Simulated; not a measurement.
Reactions of C3H5InS, SMILES `[CH3][InH][C]#CS`.

Gas-phase electronic energies from the program, PBE0-D4/def2-TZVP geometries. CCSD(T)/CBS is the MP2 limit (def2-TZVPP, def2-QZVPP) plus CCSD(T) − MP2 in def2-TZVPP, frozen cores. This one scheme is used for every species, atoms too. For atomizations the MP2-based limit and the directly extrapolated one differ by several kJ/mol either way, and by 10 to 25 for some Ge, Se and Sn compounds, so smaller differences from it don't rank the levels. Functionals use def2-TZVPP. Open shells (•) are unrestricted, without spin–orbit coupling. Spin–orbit coupling would lower the free atoms: a little for C, S; strongly for In. def2 core potentials past Kr. Bonds to In are less sure, by a few kJ/mol each and by 10 to 20 or more in all where they break to atoms, as the def2 sets lack core-valence functions. Each species was taken in one conformer, which may not be the lowest.

```json
{"reaction": "`[CH3][InH][C]#CS` + `C=CF` → `C=[C](F)[InH][CH3]` + `C#CS`", "CCSD(T)/CBS(def2) (kJ/mol)": "56"}
{"reaction": "`[CH3][InH][C]#CS` + H₂ → `[CH3][InH2]` + `C#CS`", "CCSD(T)/CBS(def2) (kJ/mol)": "32"}
{"reaction": "`[CH3][InH][C]#CS` + `C=C=CO` → `C=C=C[O][InH][CH3]` + `C#CS`", "CCSD(T)/CBS(def2) (kJ/mol)": "-27"}
{"reaction": "`[CH3][InH][C]#CS` + `BO` → `BOC#CS` + `[CH3][InH2]`", "CCSD(T)/CBS(def2) (kJ/mol)": "169"}
{"reaction": "`[CH3][InH][C]#CS` → 3 C• + 5 H• + In• + S•", "CCSD(T)/CBS(def2) (kJ/mol)": "?"}
{"reaction": "`[CH3][InH][C]#CS` + `O[SiH3]` → `[CH3][InH][O][SiH3]` + `C#CS`", "CCSD(T)/CBS(def2) (kJ/mol)": "?"}
{"reaction": "`[CH3][InH][C]#CS` + CH₃OH → `C[O][InH][CH3]` + `C#CS`", "CCSD(T)/CBS(def2) (kJ/mol)": "2"}
{"reaction": "`[CH3][InH][C]#CS` + `CCO` → `CC[O][InH][CH3]` + `C#CS`", "CCSD(T)/CBS(def2) (kJ/mol)": "-2"}
```

Q: Fill in the missing values. (Best estimate.)

A: the program gave: `[CH3][InH][C]#CS` → 3 C• + 5 H• + In• + S•: +3499.9 kJ/mol; `[CH3][InH][C]#CS` + `O[SiH3]` → `[CH3][InH][O][SiH3]` + `C#CS`: -27.1 kJ/mol.

Largest T1 diagnostic: 0.015, for `C[O][InH][CH3]`.

Wall-clock times of runs on species here (2 to 14 atoms): PBE0-D4/def2-TZVPP single point (16 runs), 0.05 to 8.1 s each on 2 to 4 threads, plus one NVIDIA H100 GPU for 2 of the runs; PBE0-D4/def2-TZVP vibrational analysis (16 runs), 0.15 s to 3.2 min each on 2 to 4 threads, plus one NVIDIA H100 GPU for 3 of the runs. They ran on various AMD EPYC and Arm Neoverse processors (where recorded). Some hosts and some GPUs were shared with other jobs. The program was a development build.
